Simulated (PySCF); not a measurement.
**Computed structure and properties of [Dy(HCOO)]2+**

System: [Dy(HCOO)]2+ (singlet in the valence; each metal's 4f electrons, 9 of them, lie in its core potential, out of spins and levels); start: template (C2v). Method: PySCF 2.14.0, RKS BP86, Dy lcecp-1-SVP with ECP55, O def2-SVP, C def2-SVP, H def2-SVP; non-relativistic Hamiltonian with scalar-relativistic core potentials where named; density fitting; no spin-orbit coupling.

Input of the relaxation:

```python
mol = gto.M(atom='''
Dy     0.00000     0.00000    -0.51480
O      1.10000    -0.00000     1.67160
O     -1.10000     0.00000     1.67160
C      0.00000     0.00000     2.29160
H      0.00000     0.00000     3.39160''',
    basis={'Dy': 'lcecp-1-SVP', 'O': 'def2-SVP', 'C': 'def2-SVP', 'H': 'def2-SVP'},
    ecp={'Dy': 'lcecp-1-SVP'},
    charge=2, spin=0)
mf = dft.RKS(mol, xc='B88,P86')
mf.grids.atom_grid = (50, 194)  # f atoms: unpruned, at least (60, 302)
mf = mf.density_fit()  # fitting sets: Dy AutoAux, O def2-universal-JKFIT, C def2-universal-JKFIT, H def2-universal-JKFIT
mf.conv_tol = 1e-08; mf.max_cycle = 55
mf.kernel(dm0)  # dm0: converged density of the start geometry
# quasi-Newton relaxation in Cartesian coordinates to a largest gradient under 0.00045 Eh/bohr, steps kept in the point group
```

Run from Python with OMP_NUM_THREADS=2; the lines above give its settings. Where DIIS fails, smearing, a level shift and second-order steps follow.
It took 18 s on 2 threads of Arm Neoverse V1, on a shared host, from the converged density of the start.

Course of the relaxation:

```
step  energy above end (eV)  largest force component within the symmetry (eV/Å)
   0                 0.9520                                               3.881
   1                 0.4786                                               3.412
   2                 0.0737                                               1.743
   3                 0.0132                                               0.571
   4                 0.0004                                               0.107
   5                 0.0000                                               0.005
```

Relaxed geometry (C2v):

```xyz
5

Dy    0.0000    0.0000   -0.2617
O     1.1004    0.0000    1.5669
O    -1.1004    0.0000    1.5669
C     0.0000    0.0000    2.2612
H     0.0000    0.0000    3.3782
```

```json
{"contact": "Dy1–O2 (HCOO)", "Å": "2.134"}
```

On the finer grid (75, 302):

```json
{"HOMO": "-18.98 eV", "LUMO": "-14.58 eV", "Dipole about the centre of mass": "2.05 D", "Set of Mulliken populations of Dy1 outside the core potential": "s 2.18, p 6.11, d 0.83, f 0.05", "D3(BJ) dispersion energy (not in the energies)": "-0.151 eV"}
```

```
atom  Mulliken (e)  Löwdin (e)  spin (e)
 Dy1          1.83        1.70      0.00
  O2         -0.26       -0.07      0.00
  O3         -0.26       -0.07      0.00
  C4          0.46        0.32      0.00
  H5          0.22        0.12      0.00
```

The 4f levels lie in the core potential and are missing. Their spin isn't counted.

On the grid (50, 194), as all that follows. Harmonic modes: a minimum; lowest 248 cm⁻¹ (negative: unstable), highest 3048 cm⁻¹, zero-point energy 0.604 eV.

Taking off one HCOO (charge -1, singlet; the rest: singlet) in vacuum, both parts rigid, costs 24.55 eV; the small basis without counterpoise inflates it. Most of it is the attraction of opposite charges; other ways to part are cheaper, and one spin state was tried for the rest.

Rigid scan of HCOO along the line from its metal:

(distance to the donors' midpoint (Å), energy (eV)): (1.53, 1.445), (1.63, 0.567), (1.73, 0.126), (1.83, 0.000), (1.93, 0.098), (2.03, 0.351), (2.23, 1.122)

One start shape was tried, so this needn't be the lowest isomer.

An lcecp potential fixes the number of 4f electrons, so in runs with it no electron can move into or out of that shell.
